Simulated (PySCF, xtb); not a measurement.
Ga(H)(OH)(OMe) (CH₅GaO₂), SMILES C[O][GaH][OH]. Other conformers were not sampled.

Harmonic wavenumbers (cm⁻¹) from GFN2-xTB (xtb) at its own minimum, in rising order: 80, 81, 169, 221, 289, 329, 428, 450, 537, 585, 1078, 1128, 1130, 1405, 1472, 1475, 1904, 2937, 2945, 2952, 3678.

### Question
What does PBE-D3(BJ)/def2-SVP (PySCF) give at its own minimum? (An estimate is asked for; the answer gives what the named calculation found.)

### Answer
70, 127, 138, 271, 331, 440, 565, 606, 673, 792, 1095, 1135, 1160, 1420, 1420, 1423, 1978, 2915, 2991, 3001, 3743. Paired by order, the mean absolute difference is 65 cm⁻¹ and the zero-point energies are 36.1 and 37.6 kcal/mol.
